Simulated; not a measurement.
Calculated with an electronic-structure code (gas phase, PBE0-D4/def2-TZVP geometries, no zero-point term in ΔE). CBS: MP2 limit from def2 TZ/QZ plus the TZ coupled-cluster correction, frozen cores. DFT in def2-TZVPP. For Ge outer-core shells are correlated without core-valence functions, which leaves a few kJ/mol of doubt a bond. Scalar relativity is left out up to krypton. One conformer a species, not always the lowest.

Consider the formal exchange of groups at a C–N bond: `C=C[NH][GeH2][F]` + `N[SiH]([SiH3])[SiH3]` → `C=C[Si](N)([SiH3])[SiH3]` + `[NH2][GeH2][F]`.

| level | ΔE (kcal/mol) |
| --- | --- |
| ωB97M-V | -11.2 |
| PBE | -8.4 |

**Question.** What does CCSD(T)/CBS give? (Estimate.)

**Answer.** The calculation gave: -11.9 kcal/mol. The listed levels differ from it by 0.7, 3.5 kcal/mol.

Largest T1 diagnostic among the species: 0.013.

The D4 term adds −1.7 kcal/mol with B3LYP and −1.0 kcal/mol with PBE0; it sums over pairs of atoms, weighted by their polarisabilities, and B3LYP, whose exchange is more repulsive, gets the larger term. In def2-TZVPP, CCSD(T) changes the Hartree–Fock value by −2.3 kcal/mol (the triples alone add −0.3 kcal/mol) and MP2 changes it by −3.0 kcal/mol.

B3LYP here is the variant with VWN-RPA as its local correlation; programs differ in this.

CCSD(T)/CBS has its own doubt, a few kJ/mol and more with outer-core shells, so smaller differences from it don't rank the levels.

Wall-clock times of runs on species here (7 to 17 atoms): PBE0-D4/def2-TZVPP single point (4 runs), 1.4 to 3.7 s each on 2 to 4 threads, plus one NVIDIA H100 GPU for one of the runs; PBE0-D4/def2-TZVP vibrational analysis (2 runs), 51 to 63 s each on 2 to 4 threads. They ran on various AMD EPYC and Arm Neoverse processors (where recorded). Some hosts and some GPUs were shared, and the program was a development build.
